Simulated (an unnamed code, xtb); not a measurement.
One start relaxed at several levels (xtb for GFN2-xTB, else the unnamed code in def2-TZVP; correlated levels with the program's default frozen cores; the unnamed code runs restricted): GeH2(SiH3)2, start shape: tetrahedral.

```xyz
11

Ge     0.1341     0.9698    -0.1518
H      0.6143     1.9878     0.9197
H     -0.1033     1.7084    -1.4984
Si    -1.8950    -0.0394     0.5669
H     -2.7111    -0.4027    -0.6131
H     -1.5905    -1.2581     1.3495
H     -2.6483     0.9135     1.4125
Si     1.7917    -0.7083    -0.4499
H      1.7415    -1.2106    -1.8412
H      3.1292    -0.1347    -0.1811
H      1.5374    -1.8257     0.4867
```
Charge 0, spin multiplicity 1.

MP2 started from a stationary point reached with PBE/def2-TZVP. Bonds are judged by distance (1.2 times the sum of covalent radii, 1.32 for bridging hydrogen, 1.5 where pieces are held stiffly; atoms across a flat four-ring of two O, N, S or halogen bridges, and doubly bridged s-block atoms, are not joined).

```csv
level,first stationary point,lowering from it (kcal/mol),final structure,point group,Ge–Si bonds (Å),Ge–H bonds (Å),Si–H bonds (Å),lowest mode (cm⁻¹),"rough cost (core-s, shared machine)"
GFN2-xTB,minimum,0.0,"same bonds, four-coordinate with largest angles of 123° and 108°",Cs,2.343,1.519,1.463 to 1.465,39,-
PBE,minimum,0.0,"same bonds, tetrahedral",C2v,2.392,1.552,1.496,77,200
PBE0,minimum,0.0,"same bonds, tetrahedral",C2v,2.382,1.541,1.487,82,300
MP2,minimum,0.0,"same bonds, tetrahedral",C2v,___,___,___,83,700 (from a pre-relaxed start)
```

### Question
Estimate the withheld MP2 entries.

### Answer

- MP2, Ge–Si bonds (Å): 2.374
- MP2, Ge–H bonds (Å): 1.532
- MP2, Si–H bonds (Å): 1.479 to 1.480
